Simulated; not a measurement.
Reactions of C4H7ClO, SMILES `C=C(Cl)OCC`.

Gas-phase electronic energies from the program, PBE0-D4/def2-TZVP geometries. CBS: MP2 limit from def2 TZ/QZ plus the TZ coupled-cluster correction, frozen cores. This one scheme is used for every species. DFT in def2-TZVPP. Triplets are unrestricted, without spin–orbit coupling. Each species was taken in one conformer, which may not be the lowest.

```csv
reaction,PBE-D4 (kJ/mol)
`C=C(Cl)OCC` + H₂ → `C=C(Cl)OC` + CH₄,-54
`C=C(Cl)OCC` + H₂ → `C=COCC` + HCl,-71
`C=C(Cl)OCC` + `COB(O)OC` → `COB(OC)OC` + `C=C(Cl)OC`,65
`C=C(Cl)OCC` + `C=CS` → `C=CSCC` + `C=C(O)Cl`,-37
`C=C(Cl)OCC` → `C=C(Cl)OC` + `[CH2]` (triplet),454
`C=C(Cl)OCC` → `C=C(O)Cl` + `C=C`,87
`C=C(Cl)OCC` + `SBCl` → `CSBCl` + `C=C(Cl)OC`,16
`C=C(Cl)OCC` + CH₃OH → `C=C(Cl)OC` + `CCO`,0
`C=C(Cl)OCC` → `C=CC(Cl)OC`,16
`C=C(Cl)OCC` + `BS` → `BSC(=C)Cl` + `CCO`,-1
```

Give the CCSD(T)/CBS values in the same order. (Best estimate.)

Computed: -54, -83, 68, -35, 449, 78, 21, 2, 7, -3 kJ/mol.

Largest T1 diagnostic: 0.015, for `BS`.

Wall times of runs on species here: PBE0-D4/def2-TZVP vibrational analysis (16 runs), 0.15 s to 3.2 min each. They ran on 2 to 4 threads of various AMD EPYC, Arm Neoverse and Intel Xeon processors (where recorded), plus one NVIDIA H100 GPU for one of the runs. Some shared hosts and GPUs; development build.
